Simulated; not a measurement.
All-electron atom: Np V in [Rn] 5f2 7s1 (not the ground configuration). Calculated with a radial shooting solver on a logarithmic mesh with Libxc functionals: Dirac Kohn-Sham, BLYP, spin-unpolarised, spherical densities, point nucleus; open shells fill j = l - 1/2 first.

Unscreened Slater integrals over Kohn-Sham orbitals (hartree). Large and small components are both included. Empty in this configuration: 5f7/2.

integral            value
F0(7s1/2,7s1/2)   0.30608
F0(7s1/2,5f5/2)   0.38015
G3(7s1/2,5f5/2)  0.027870
F0(7s1/2,6p3/2)   0.36099
G1(7s1/2,6p3/2)  0.047794
F0(7s1/2,6p1/2)   0.36829
G1(7s1/2,6p1/2)  0.031972
F0(7s1/2,5f7/2)   0.37927
G3(7s1/2,5f7/2)  0.028703
F0(5f5/2,5f5/2)   0.74230
F2(5f5/2,5f5/2)   0.37470
F4(5f5/2,5f5/2)   0.24592
F0(5f5/2,6p3/2)   0.59147
F2(5f5/2,6p3/2)   0.26439
G2(5f5/2,6p3/2)   0.16587
G4(5f5/2,6p3/2)   0.12539
F0(5f5/2,6p1/2)   0.64211
G2(5f5/2,6p1/2)   0.22203
F0(5f5/2,5f7/2)   0.73542
F2(5f5/2,5f7/2)   0.37113
F4(5f5/2,5f7/2)   0.24349
G2(5f5/2,5f7/2)   0.37071
G4(5f5/2,5f7/2)   0.24327
G6(5f5/2,5f7/2)   0.17892
F0(6p3/2,6p3/2)   0.52376
F2(6p3/2,6p3/2)   0.28847
F0(6p3/2,6p1/2)   0.55209
G2(6p3/2,6p1/2)   0.28665
F0(6p3/2,5f7/2)   0.58848
F2(6p3/2,5f7/2)   0.26621
G2(6p3/2,5f7/2)   0.17124
G4(6p3/2,5f7/2)   0.12878
F0(6p1/2,6p1/2)   0.58833
F0(6p1/2,5f7/2)   0.63819
G4(6p1/2,5f7/2)   0.16597
F0(5f7/2,5f7/2)   0.72875
F2(5f7/2,5f7/2)   0.36783
F4(5f7/2,5f7/2)   0.24131
F6(5f7/2,5f7/2)   0.17745

Run time: the calculation behind this took 0.29 s of wall time on one thread of Arm Neoverse N1. The host was shared, so the time is rough.
